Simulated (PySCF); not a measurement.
Structure elucidation problem

An unknown has the formula C7H9N. Its calculated NMR data are:

¹H NMR (600 MHz, computed): δ 7.61 (m, 2H), 7.51 (m, 1H), 7.48 (m, 2H), 3.68 (s, 2H), 0.67 (br s, 2H).

¹³C{¹H} NMR (computed): δ 155.8 (C), 135.9 (CH), 134.1 (CH), 133.2 (CH), 54.6 (CH2).

Computational details: PBE0-D3(BJ)/def2-TZVP geometry, NMR shieldings at B97-2/pcSseg-2/GIAO, in PySCF (no solvent, single conformer, relativity neglected, equivalent nuclei averaged).

Chemical shifts δ = σref − σ; TMS for ¹H (σ = 31.64 ppm), ¹³C (σ = 185.38 ppm), all at this level.

**Question.** Which candidate is it?
A. Cc1cccc(N)c1
B. NCc1ccccc1
C. Cc1cccc(C)n1

**Answer.** B. 

1. Rings plus π bonds: 4 (1 ring in the answer).
2. 5 carbon signals for 7 carbons: some carbons are equivalent by symmetry or fast rotation.
3. Carbon types of the structure: 1 × C, 5 × CH, 1 × CH2, leaving 2 H on heteroatoms.
4. δC 155.8: substituted aromatic carbon.
5. δC 135.9, 134.1, 133.2: aromatic CH; the aromatic region.
6. δC 54.6: sp3 CH2 bonded to N, on an aromatic ring; pulled downfield by the heteroatom.
7. δH 7.61, 7.51, 7.48: hydrogen on an aromatic CH; the ring current deshields protons in the ring plane.
8. δH 3.68: hydrogen on an sp3 CH2 bonded to N, on an aromatic ring; its carbon carries N, hence the downfield position.

The others: Cc1cccc(N)c1 would give 7 carbon signals, not 5; Cc1cccc(C)n1 would give 4 carbon signals, not 5.

The OH or NH signal is concentration- and solvent-dependent in practice; the value given is the gas-phase one. Shifts are as computed. Against solution values, carbons near 30 ppm lie about +3 ppm off and those near 130 ppm about +7 ppm. Of 1211 compounds with measured shifts, 218 miss one by over three times the rms of a fit or turn the order of signals round; such compounds aren't used in these exercises. Multiplicities follow the n + 1 count of equivalent neighbours, as no J values were calculated; m marks all less simple cases, F and P coupling included.

Cost: 3 timed runs behind this (B97-2/pcSseg-2 NMR shielding; inputs of 17 atoms) took 62 s to 3.1 min of wall time each, on 2 threads of various Intel Xeon processors. The hosts were shared, so the times are rough.
